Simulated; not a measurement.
All-electron atom: a nucleus of charge 96.75 with 97 electrons in [Rn] 5f9 7s2.

Calculated with a radial shooting solver on a logarithmic mesh with Libxc functionals: scalar-relativistic Kohn-Sham, PBE, spin-unpolarised, spherical densities, point nucleus.

Energy parts (hartree):
part                       energy
total                 -31863.0068
kinetic                38435.9565
electron-nucleus      -81560.2403
Hartree                11779.0828
exchange-correlation    -517.8058

Orbitals (lengths in bohr, moments of r in powers of bohr; r(max) is where P^2 peaks):
orbital  occ.  eigenvalue (hartree)       <r^4>      <r>      <r^2>    r(max)
1s          2             -4833.089   1.481e-07  0.01262  0.0002255  0.007372
2s          2             -921.3725  0.00001978  0.05297   0.003348   0.04454
2p          6             -749.8962  0.00001911  0.05016   0.003089   0.03870
3s          2             -236.2507   0.0006966   0.1369    0.02147    0.1265
3p          6             -189.2652   0.0008686   0.1424    0.02356    0.1308
3d         10             -151.9219   0.0006754   0.1299    0.01971    0.1072
4s          2             -61.85044     0.01371   0.2948    0.09803    0.2811
4p          6             -46.55212     0.01962   0.3200     0.1162    0.3032
4d         10             -32.34251     0.02427   0.3311     0.1260    0.3058
4f         14             -17.67835     0.02578   0.3229     0.1214    0.2630
5s          2             -13.92301      0.2317   0.6037     0.4073    0.5764
5p          6              -9.08458      0.3900   0.6830     0.5234    0.6437
5d         10              -4.31652      0.7721   0.7937     0.7155    0.7210
5f          9              -0.03680       16.02    1.291      2.185    0.9050
6s          2              -1.89544       5.808    1.337      2.001     1.218
6p          6              -0.78623       16.72    1.703      3.284     1.482
7s          2              -0.09281       691.5    4.207      20.34     3.448

The highest occupied level is 5f at -1.001 eV. The density falls to 0.001 e/bohr^3 at r = 5.22 bohr. Summed over all electrons, <r^2> = 99.42 bohr^2, which gives a Langevin (diamagnetic) susceptibility term of -78.7 x 10^-6 cm^3/mol.

Timing: the calculation behind this took 0.47 s on one thread (processor not recorded).
